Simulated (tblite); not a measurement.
Method: GFN2-xTB as coded in tblite; computed harmonic values from a numerical Hessian at the method's own geometry, unscaled. Errors from tens to a few hundred cm⁻¹ against measured bands are possible. Modes of hydrogen on silicon can be 10 to 20 % off. One conformer each. Thermal functions are those of the rigid rotor and harmonic oscillator, without mixing of conformers.

Question: Order these by their ideal-gas entropy at 298.15 K and 1 bar, highest first (J/(mol K)).
A. `[C@@H]([SiH3])(CNC)[Si@H](F)C(F)F`
B. `O(C)/C(=C\[SiH3])C#N`
C. `F[C@@H]1CCC=C1[SiH2]C`
D. `C[SiH2]n1c(C)c(F)cn1`

Answer: A (496.3), D (432.0), C (411.1), B (398.9).

```
                         SMILES  atoms  mass (u)  symmetry number  modes under 300 cm⁻¹  ZPE (kJ/mol)  S translation (J/(mol K))  S rotation  S vibration      S     Cp
CNC[C@@H]([SiH3])[Si@H](F)C(F)F     22    187.05                1                    12         411.9                      174.1       129.3        192.9  496.3  216.6
             C[SiH2]n1ncc(F)c1C     18    144.05                1                     8         345.1                      170.8       123.6        137.6  432.0  168.2
           C[SiH2]C1=CCC[C@H]1F     19    130.06                1                     7         393.1                      169.6       121.4        120.2  411.1  158.0
             CO/C(C#N)=C\[SiH3]     14    113.03                1                     7         249.4                      167.8       119.3        111.7  398.9  142.9
```

Entropies and Cp are for 298.15 K and 1 bar.

Run times: 4 timed runs behind this (GFN2-xTB harmonic vibrations; inputs of 14 to 22 atoms) needed 0.62 to 2.1 s of wall time each, on one thread of Arm Neoverse N1 or Intel Xeon at 2.7 GHz. The hosts were shared, so the times are rough.
